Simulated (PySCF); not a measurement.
Isomers of CH8Si3. All species are isolated molecules in the gas phase. One relaxed conformer stands for each flexible species; it need not be the lowest. Strings in code marks are SMILES.

Method: PBE0-D3(BJ)/def2-TZVP in PySCF. Delta-SCF ions had no search for a lower state. Excitations are Tamm–Dancoff values on a coarser integration grid. The basis has no diffuse functions, so Rydberg states are missing or too high.

```tsv
species	vertical ionisation energy (Delta-SCF) (eV)	LUMO (eV)	HOMO–LUMO gap (eV)	S1 excitation (TDA) (eV)	T1 excitation (TDA) (eV)	S1 oscillator strength
`[SiH3][Si@@H]1C[SiH2]1`	8.47	-0.49	6.18	5.24	4.06	0.011
`[SiH3]/C=[SiH]\[SiH3]`	8.53	-1.98	4.84	4.76	2.39	0.344
`C[SiH2][SiH]=[SiH2]` (C–Si–Si–Si torsion 105°)	7.64	-1.88	4.03	4.18	1.73	0.429
`[SiH3]/[SiH]=[SiH]/C`	7.45	-1.65	4.10	4.13	1.81	0.004
```
